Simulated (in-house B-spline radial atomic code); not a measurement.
# Excitations of Fl²⁺ by several methods

Full response, energies in eV; labels give the largest channel, * marks a mixed state, a dash one above the method's threshold, and an imaginary frequency an unstable closed-shell reference. Computed with an all-electron radial atomic-structure program (B-spline basis): linear response of the closed shell [Rn] 5f14 6d10 7s2 with each method's own kernel (bare exchange for TDHF, static screening on G0W0 levels for BSE, the adiabatic kernel for functionals); scalar-relativistic (spin-free one-electron X2C), finite nucleus, no spin-orbit coupling, no double excitations, S, P, D and F terms only; shells from n = 5 respond. Only terms of natural parity with L up to 3 were computed.

The configuration is carried over from the isoelectronic series.

Spin-orbit coupling is strong here, so these LS terms don't match observed levels.

```
           method  7s → 7p 3P  7s → 7p 1P  6d → 7p 3P  α (bohr³)
             TDHF      11.799      14.538      16.429      13.12
   BSE on G0W0@HF      13.390      15.540      16.934      11.99
         LDA VWN5      13.431      14.840      15.955      12.37
              PBE      13.191      14.781      15.875      12.49
             PBE0      13.028      14.859      16.191      12.56
  B3LYP (VWN-RPA)      13.056      14.685      15.897      12.55
        CAM-B3LYP      12.855      14.492      15.712      12.65
          LC-wPBE           ?           ?           ?          ?
            wB97X      13.311      14.537      15.980      12.76
            HSE06      13.028      14.821      16.149      12.58
        BHandHLYP      12.774      14.681      16.153      12.68
             BLYP      13.123      14.592      15.604      12.52
           PBEsol      13.251      14.873      15.969      12.45
             BP86      13.264      14.873      15.981      12.48
LDA exchange-only      12.729      14.506      15.378      12.64
            B97-1      13.471      14.849      16.186      12.54
             RPBE      13.140      14.757      15.853      12.53
             OLYP           ?           ?           ?          ?
```

(1) What does OLYP give?

(2) What does LC-wPBE give?

Results:

(1) 7s → 7p 3P: 13.130; 7s → 7p 1P: 14.809; 6d → 7p 3P: 15.981; α: 12.38 (eV, bohr³).

(2) 7s → 7p 3P: 12.652; 7s → 7p 1P: 14.484; 6d → 7p 3P: 15.701; α: 12.78 (eV, bohr³).

Cost: 18 timed runs behind this took 1.9 to 5.1 s of wall time each (median 2.7 s), on one thread of AMD EPYC 9R45 (Zen 5). The hosts were shared with other jobs, which can slow a run.
